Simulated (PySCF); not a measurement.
## Correlation energy of Al⁻ (aluminium, charge -1)

[Ne] 3s2 3p2, high-spin 3P determinant. Computed with PySCF 2.14 in aug-cc-pVDZ-DK (5s4p2d, 27 functions), with scalar relativity by spin-free X2C-1e. Frozen: [Ne]; 4 electrons correlated.

| level | correlation energy (mhartree) |
| --- | --- |
| CCSD | -59.19 |
| (T) | -1.90 |
| CCSD(T) | -61.09 |
| CCSDT | -61.89 |
| FCI | -62.00 |

Diagnostics: T1 = 0.016, D1 = 0.0399, largest double amplitude 0.098, weight of the Hartree-Fock determinant in FCI 0.8991 (33880 determinants).

Problem. Is a single reference adequate?

Solution. Mostly. T1 lies below 0.03, but a double amplitude of this size points to a near-degeneracy that CCSD handles and MP2 describes poorly.
